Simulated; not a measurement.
The numbers below are computed, except where a source is named.
Ni2+, configuration [Ar] 3d8. Level of theory: scalar-relativistic Kohn-Sham, r2SCAN, spin-polarised, spherical densities, finite nucleus; open shells are filled with parallel spins first; meta-GGA in the generalised Kohn-Sham scheme; Fermi nuclear charge, rms radius 3.7757 fm (a radial shooting solver on a logarithmic mesh with Libxc functionals).

Unscreened Slater integrals over Kohn-Sham orbitals (eV). They are taken over the spin-up orbitals.

integral    value
F0(3d,3d)  26.615
F2(3d,3d)  12.198
F4(3d,3d)  7.5666
F0(3d,3p)  28.827
F2(3d,3p)  13.538
G1(3d,3p)  16.761
G3(3d,3p)  10.140
F0(3d,3s)  29.446
G2(3d,3s)  12.705
F0(3p,3p)  31.636
F2(3p,3p)  15.815
F0(3p,3s)  32.361
G1(3p,3s)  21.435
F0(3s,3s)  33.152

Derived for the open shells (J is the average intra-shell exchange parameter used in DFT+U). 3d: Racah B = F2/49 - 5 F4/441 = 0.1632 eV, C = 35 F4/441 = 0.6005 eV, C/B = 3.68, F4/F2 = 0.620, J = (F2 + F4)/14 = 1.412 eV.

Timing: the calculation behind this needed 0.2 s of wall time on one thread (processor not recorded).
